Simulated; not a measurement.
Ionisation ladder of niobium, from Nb I to Nb VII. Each ion is in the ground configuration listed by NIST, and IE = E(next ion) - E(this ion). Method: Dirac Kohn-Sham, PBE, spin-unpolarised, spherical densities, point nucleus; open shells are shared between the two j in proportion to 2j + 1; computed with a radial shooting solver on a logarithmic mesh with Libxc functionals.

Nb I: configuration [Kr] 4d4 5s1; E (hartree) -3820.11076; IE, Delta-SCF (eV) 6.638; -e(HOMO) (eV) 2.980; HOMO 4d5/2; <r> HOMO (bohr) 2.23; IE, NIST (eV) 6.759; kind exp.; error (eV) -0.121
Nb II: configuration [Kr] 4d4; E (hartree) -3819.86682; IE, Delta-SCF (eV) 14.039; -e(HOMO) (eV) 9.242; HOMO 4d5/2; <r> HOMO (bohr) 2.07; IE, NIST (eV) 14.320; kind semi-emp.; error (eV) -0.281
Nb III: configuration [Kr] 4d3; E (hartree) -3819.35088; IE, Delta-SCF (eV) 24.721; -e(HOMO) (eV) 19.018; HOMO 4d5/2; <r> HOMO (bohr) 1.86; IE, NIST (eV) 25.040; kind semi-emp.; error (eV) -0.319
Nb IV: configuration [Kr] 4d2; E (hartree) -3818.44240; IE, Delta-SCF (eV) 36.901; -e(HOMO) (eV) 30.497; HOMO 4d5/2; <r> HOMO (bohr) 1.72; IE, NIST (eV) 37.61; kind exp.; error (eV) -0.710
Nb V: configuration [Kr] 4d1; E (hartree) -3817.08633; IE, Delta-SCF (eV) 50.283; -e(HOMO) (eV) 43.302; HOMO 4d5/2; <r> HOMO (bohr) 1.61; IE, NIST (eV) 50.573; kind exp.; error (eV) -0.289
Nb VI: configuration [Kr]; E (hartree) -3815.23845; IE, Delta-SCF (eV) 102.84; -e(HOMO) (eV) 93.223; HOMO 4p3/2; <r> HOMO (bohr) 1.24; IE, NIST (eV) 102.07; kind semi-emp.; error (eV) +0.8
Nb VII: configuration [Ar] 3d10 4s2 4p5; E (hartree) -3811.45918; IE, Delta-SCF (eV) 120.90; -e(HOMO) (eV) 110.93; HOMO 4p3/2; <r> HOMO (bohr) 1.21; IE, NIST (eV) 119.1; kind exp.; error (eV) +1.8

Reference values: NIST Atomic Spectra Database (exp. = measured, semi-emp. = semi-empirical, theory = theoretical value adopted there). The ionisation energy per charge of the ion left behind rises most, in proportion, at Nb VI ([Kr]), from 10.057 to 17.140 eV. Against the entries that are not theoretical the mean signed error is -0.7 % and the largest -2.0 %. Spin polarisation and multiplet splitting are left out, so open shells lie too high by an amount that depends on their filling. Sharing an open shell by 2j + 1 raises it above the true ground level by a part of the spin-orbit splitting, which enters the differences from NIST.

Beside tabulated values, note that spin-unpolarised runs miss the spin-polarisation part of the exchange energy of open shells.

Timing: 8 timed runs behind this needed 0.14 to 4.7 s of wall time each (median 0.16 s), on one thread (processor not recorded).
